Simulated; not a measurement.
Reactions of CF3NOSi (`O=C=N[Si](F)(F)F`).

Gas-phase electronic energies from the program, PBE0-D4/def2-TZVP geometries. CBS: MP2 limit from def2 TZ/QZ plus the TZ coupled-cluster correction, frozen cores. This one scheme is used for every species, atoms too. DFT in def2-TZVPP. No spin–orbit coupling; open shells (•) take unrestricted orbitals. Spin–orbit coupling would lower the free atoms: a little for F. One conformer a species, not always the lowest.

```json
{"reaction": "`O=C=N[Si](F)(F)F` + tert-butylamine → `CC(C)(C)N[Si](F)(F)F` + `N=C=O`", "CCSD(T)/CBS(def2) (eV)": "0.22"}
{"reaction": "`O=C=N[Si](F)(F)F` + `[BH2][AlH2]` → `F[Si](F)(F)[AlH2]` + `BN=C=O`", "CCSD(T)/CBS(def2) (eV)": "-0.37"}
{"reaction": "`O=C=N[Si](F)(F)F` + `F[Si](F)(F)S` → `F[Si](F)(F)S[Si](F)(F)F` + `N=C=O`", "CCSD(T)/CBS(def2) (eV)": "?"}
{"reaction": "`O=C=N[Si](F)(F)F` + `BCS` → `F[Si](F)(F)CS` + `BN=C=O`", "CCSD(T)/CBS(def2) (eV)": "-0.12"}
{"reaction": "`O=C=N[Si](F)(F)F` → F• + `O=C=N[Si](F)F`•", "CCSD(T)/CBS(def2) (eV)": "7.27"}
{"reaction": "`O=C=N[Si](F)(F)F` + H₂O → `O[Si](F)(F)F` + `N=C=O`", "CCSD(T)/CBS(def2) (eV)": "-0.14"}
{"reaction": "`O=C=N[Si](F)(F)F` + H–F → silicon tetrafluoride + `N=C=O`", "CCSD(T)/CBS(def2) (eV)": "?"}
{"reaction": "`O=C=N[Si](F)(F)F` + `CCB(F)F` → `CC[Si](F)(F)F` + `O=C=NB(F)F`", "CCSD(T)/CBS(def2) (eV)": "0.04"}
```

Fill in the missing values. (Best estimate.)

The program gave: `O=C=N[Si](F)(F)F` + `F[Si](F)(F)S` → `F[Si](F)(F)S[Si](F)(F)F` + `N=C=O`: +0.50 eV; `O=C=N[Si](F)(F)F` + H–F → silicon tetrafluoride + `N=C=O`: -0.48 eV.

Largest T1 diagnostic: 0.018, for `N=C=O`.

Wall times of runs on species here (2 to 19 atoms): PBE0-D4/def2-TZVPP single point (19 runs), 0.15 to 15 s each on 2 to 5 threads, plus one NVIDIA H100 GPU for 2 of the runs; CCSD(T)/def2-TZVPP single point (19 runs), 0.25 s to 10 min each on 2 to 5 threads, plus one NVIDIA H100 GPU for 2 of the runs. They ran on various AMD EPYC, Arm Neoverse and Intel Xeon processors (where recorded). Some hosts and some GPUs were shared, and the program was a development build.
